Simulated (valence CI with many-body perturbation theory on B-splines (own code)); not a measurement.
Mc83+: electric-dipole lines

Method: configuration interaction combined with many-body perturbation theory (CI+MBPT): four valence electrons over a frozen Dirac-Fock core [Ar] 3d10, radial functions for each j: 11 s, 11 p, 10 d, 8 f, 5 g, 2 h, with the one-electron correlation potential Σ1 (screened to all orders), the two-electron term Σ2, the three-electron term Σ3, Breit, model QED; selected single and double excitations, second order for the rest, scaled by the run's own slope (own B-spline code, finite nucleus).

The last digits are not significant, and no measured levels were compared; by estimate large intervals hold to a few tenths of a per cent, small ones and those within an open d or f shell to about a per cent. Among the levels kept, up to 480 cm⁻¹ of a level comes from second order outside the variational space, and about a tenth of that is noise between levels of different J, which matters for small intervals. The list stops below the first excitations out of the core. The start configuration was taken from a lighter ion of the sequence.

Lines 151 to 200 of 600 in falling wavelength, among levels below 247.46 Ry, chosen from the strongest by gf and those to the six lowest levels. Wavelengths and rates use the calculated energies. Electric multipoles are in the length gauge, E1 and E2 with the static RPA response of the core. Weak lines are less certain than strong ones. Lines between different terms over intervals too small for the method are left out, as are lines whose strength nearly cancels. Where a level lies close to another of its J and parity, the split of strength between their lines is uncertain. The highest levels of a list are the least certain.

Levels are named by their leading jj configuration (3d3/2^4 stands for four electrons in 3d with j = 3/2), which in mixed levels can hold well under half, so a name can repeat and another be missing. Letters in brackets count levels of one name in rising energy.

```
λ vac (Å)                           Upper                           Lower   A (s⁻¹)  S (a.u.)
    39.09          (4s 4p1/2^2 4d3/2) J=2          (4s 4p1/2^2 4p3/2) J=2  8.24e+10  1.22e-02
    38.47  (4s 4p1/2 4d3/2 4d5/2) J=3 [c]  (4s 4p1/2 4p3/2 4d5/2) J=3 [c]  3.45e+10  6.78e-03
    38.29  (4s 4p1/2 4d3/2 4d5/2) J=4 [a]  (4s 4p1/2 4p3/2 4d5/2) J=4 [a]  2.77e+10  6.91e-03
    38.22  (4s 4p1/2 4p3/2 4d3/2) J=3 [b]          (4s 4p1/2 4p3/2^2) J=3  3.34e+10  6.43e-03
    37.95          (4s 4p1/2 4d3/2^2) J=3  (4s 4p1/2 4p3/2 4d3/2) J=3 [a]  3.84e+10  7.25e-03
    37.76          (4s 4p1/2^2 4f5/2) J=3          (4s 4p1/2^2 4d5/2) J=3  3.21e+10  5.98e-03
    37.57      (4s^2 4p3/2 4f5/2) J=4 [a]          (4s^2 4p3/2 4d5/2) J=4  4.99e+10  1.17e-02
    36.13          (4s^2 4p1/2 4d3/2) J=1          (4s^2 4p1/2 4p3/2) J=1  5.48e+10  3.83e-03
    34.42  (4s 4p1/2 4p3/2 4f7/2) J=3 [b]  (4s 4p1/2 4p3/2 4d5/2) J=3 [d]  5.88e+10  8.29e-03
    33.25  (4s 4p1/2 4p3/2 4f7/2) J=4 [b]  (4s 4p1/2 4p3/2 4d5/2) J=4 [c]  4.80e+10  7.83e-03
    33.22  (4s 4p1/2 4p3/2 4f7/2) J=5 [b]  (4s 4p1/2 4p3/2 4d5/2) J=4 [c]  1.01e+11  2.01e-02
    33.16          (4s^2 4p3/2 4f7/2) J=3          (4s^2 4p3/2 4d5/2) J=3  1.40e+11  1.77e-02
    32.99          (4s^2 4p3/2 4f7/2) J=4          (4s^2 4p3/2 4d5/2) J=3  4.71e+11  7.51e-02
    32.58  (4s 4p1/2 4p3/2 4f7/2) J=4 [a]  (4s 4p1/2 4p3/2 4d5/2) J=3 [a]  4.44e+11  6.83e-02
    32.47          (4s^2 4p3/2 4f7/2) J=2          (4s^2 4p3/2 4d5/2) J=1  5.81e+11  4.91e-02
    32.41  (4s 4p1/2 4p3/2 4f7/2) J=3 [a]  (4s 4p1/2 4p3/2 4d5/2) J=3 [a]  9.47e+10  1.11e-02
    32.30      (4s 4p1/2 4p3/2 4f7/2) J=2  (4s 4p1/2 4p3/2 4d5/2) J=1 [a]  5.55e+11  4.62e-02
    32.29  (4s 4p1/2 4p3/2 4f7/2) J=4 [b]  (4s 4p1/2 4p3/2 4d5/2) J=4 [b]  1.64e+11  2.45e-02
    32.26  (4s 4p1/2 4p3/2 4f7/2) J=5 [b]  (4s 4p1/2 4p3/2 4d5/2) J=4 [b]  3.31e+11  6.03e-02
    32.21          (4s 4p1/2^2 4f7/2) J=3          (4s 4p1/2^2 4d5/2) J=2  7.55e+11  8.72e-02
    32.10  (4s 4p1/2 4p3/2 4f5/2) J=3 [d]  (4s 4p1/2 4p3/2 4d5/2) J=2 [a]  1.63e+11  1.86e-02
    32.06  (4s 4p1/2 4p3/2 4f7/2) J=3 [b]  (4s 4p1/2 4p3/2 4d5/2) J=2 [b]  4.91e+11  5.58e-02
    31.98          (4s^2 4p1/2 4f7/2) J=3          (4s^2 4p1/2 4d5/2) J=3  6.77e+10  7.65e-03
    31.90  (4s 4p1/2 4p3/2 4f7/2) J=4 [b]  (4s 4p1/2 4p3/2 4d5/2) J=3 [b]  4.25e+11  6.13e-02
    31.90          (4s^2 4p1/2 4f7/2) J=4          (4s^2 4p1/2 4d5/2) J=3  7.67e+11  1.11e-01
    31.76          (4s^2 4p1/2 4f7/2) J=3          (4s^2 4p1/2 4d5/2) J=2  8.89e+11  9.84e-02
    31.62          (4s 4p1/2^2 4f7/2) J=4          (4s 4p1/2^2 4d5/2) J=3  6.98e+11  9.81e-02
    31.57  (4s 4p1/2 4p3/2 4f7/2) J=3 [a]  (4s 4p1/2 4p3/2 4d5/2) J=2 [a]  4.94e+11  5.38e-02
    31.52          (4s^2 4p3/2 4f7/2) J=3          (4s^2 4p3/2 4d5/2) J=2  7.63e+11  8.25e-02
    31.50  (4s 4p1/2 4p3/2 4f7/2) J=3 [b]  (4s 4p1/2 4p3/2 4d5/2) J=3 [b]  2.67e+11  2.88e-02
    31.28  (4s 4p1/2 4p3/2 4f7/2) J=4 [b]  (4s 4p1/2 4p3/2 4d5/2) J=3 [a]  4.26e+10  5.80e-03
    31.01          (4s 4p1/2^2 4f7/2) J=3          (4s 4p1/2^2 4d5/2) J=3  6.09e+10  6.28e-03
    30.79      (4s 4p1/2 4p3/2 4f7/2) J=6      (4s 4p1/2 4p3/2 4d5/2) J=5  7.87e+11  1.47e-01
    30.71          (4s^2 4p3/2 4f7/2) J=5          (4s^2 4p3/2 4d5/2) J=4  1.02e+12  1.60e-01
    30.67      (4s 4p1/2 4p3/2 4f7/2) J=2  (4s 4p1/2 4p3/2 4d5/2) J=2 [a]  2.36e+11  1.68e-02
    30.67  (4s 4p1/2 4p3/2 4f7/2) J=5 [a]  (4s 4p1/2 4p3/2 4d5/2) J=4 [a]  9.28e+11  1.45e-01
    30.51          (4s^2 4p3/2 4f7/2) J=4          (4s^2 4p3/2 4d5/2) J=4  2.05e+11  2.59e-02
    30.42  (4s 4p1/2 4p3/2 4f7/2) J=5 [b]      (4s 4p1/2 4p3/2 4d5/2) J=5  2.27e+11  3.47e-02
    30.37          (4s^2 4p3/2 4f7/2) J=2          (4s^2 4p3/2 4d5/2) J=2  3.00e+11  2.07e-02
    30.19  (4s 4p1/2 4p3/2 4f7/2) J=4 [a]  (4s 4p1/2 4p3/2 4d5/2) J=4 [a]  1.94e+11  2.37e-02
    28.93          (4s 4p1/2^2 4d5/2) J=3          (4s^2 4p1/2 4d3/2) J=2  8.10e+08  6.78e-05
    27.96          (4s 4p1/2^2 4d5/2) J=2          (4s^2 4p1/2 4d3/2) J=2  1.91e+09  1.03e-04
    25.44  (4s 4p1/2 4p3/2 4d5/2) J=1 [a]      (4s 4p1/2 4p3/2^2) J=1 [b]  4.14e+11  1.01e-02
    25.43  (4s 4p1/2 4d3/2 4d5/2) J=4 [b]  (4s 4p1/2 4p3/2 4d3/2) J=3 [c]  6.02e+10  4.40e-03
    25.27  (4s 4p1/2 4d3/2 4d5/2) J=3 [c]  (4s 4p1/2 4p3/2 4d3/2) J=2 [d]  1.16e+11  6.44e-03
    25.24  (4s 4p1/2 4p3/2 4d5/2) J=1 [a]      (4s 4p1/2 4p3/2^2) J=1 [a]  2.48e+11  5.91e-03
    25.18  (4s 4p1/2 4d3/2 4d5/2) J=4 [a]      (4s 4p1/2 4p3/2 4d3/2) J=4  2.10e+11  1.49e-02
    25.17  (4s 4p1/2 4d3/2 4d5/2) J=3 [b]  (4s 4p1/2 4p3/2 4d3/2) J=3 [c]  4.65e+11  2.56e-02
    25.08  (4s 4p1/2 4d3/2 4d5/2) J=4 [b]  (4s 4p1/2 4p3/2 4d3/2) J=3 [b]  3.37e+11  2.36e-02
    25.05  (4s 4p1/2 4p3/2 4d5/2) J=2 [b]      (4s 4p1/2 4p3/2^2) J=2 [b]  9.57e+11  3.71e-02
```

The calculation behind this took 2.2 min of wall time on one thread of Arm Neoverse V2. The host was shared with other jobs, which can slow a run.
